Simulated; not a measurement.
Consider the ligand exchange at the Al–C bond: `[CH3][Al]([NH2])[Br]` + NH₃ → `[NH2][Al]([NH2])[Br]` + CH₄.

Gas-phase electronic energies from the program, PBE0-D4/def2-TZVP geometries. CCSD(T)/CBS adds triple-zeta CCSD(T) − MP2 to the extrapolated MP2 energy (def2 sets, frozen cores). This one scheme is used for every species. DFT in def2-TZVPP. For Br outer-core shells are correlated without core-valence functions, which leaves a few kJ/mol of doubt a bond. Scalar relativity is left out up to krypton. Each species was taken in one conformer, which may not be the lowest.

| level | ΔE (kJ/mol) | difference from CCSD(T)/CBS |
| --- | --- | --- |
| revPBE-D4 | -78.7 | 7.0 |
| BLYP-D4 | -85.8 | -0.1 |
| B97M-V | -85.7 | 0.0 |
| PBE0-D4 | -80.8 | 4.9 |
| r2SCAN0-D4 | -87.3 | -1.6 |
| CAM-B3LYP-D4 | -90.4 | -4.7 |
| r2SCAN | -86.6 | -0.9 |
| HF/def2-SVP | -96.8 | -11.1 |
| SCS-MP2/def2-TZVPP | -90.3 | -4.6 |
| MP2/def2-QZVPP | -88.5 | -2.8 |
| CCSD(T)/CBS | -85.7 | 0 |

Largest T1 diagnostic among the species: 0.008.

Leaving LDA and LC-ωPBE aside and taking each functional with its dispersion term where it has one, the values, not all of them listed here, spread over 14.4 kJ/mol, from BHLYP-D4 to PBE-D4. From PBE to PBE0 (25 % exact exchange), in def2-TZVPP and without D4, ΔE moves by −3.3 kJ/mol. In def2-TZVPP, CCSD(T) changes the Hartree–Fock value by +10.8 kJ/mol (the triples alone add +1.7 kJ/mol) and MP2 changes it by +8.4 kJ/mol.

CCSD(T)/CBS has its own doubt, a few kJ/mol and more with outer-core shells, so smaller differences from it don't rank the levels.

Wall-clock times of runs on species here (4 to 9 atoms): BLYP-D4/def2-TZVPP single point (4 runs), 0.25 to 1.1 s each; PBE-D4/def2-TZVPP single point (4 runs), 0.3 to 1.1 s each; B97M-V/def2-TZVPP single point (4 runs), 1 to 4.2 s each; PBE0-D4/def2-TZVP vibrational analysis (4 runs), 1.7 to 62 s each. They ran on 2 to 4 threads of AMD EPYC 7R13 or AMD EPYC 9R45 (where recorded). Some hosts were shared, and the program was a development build.
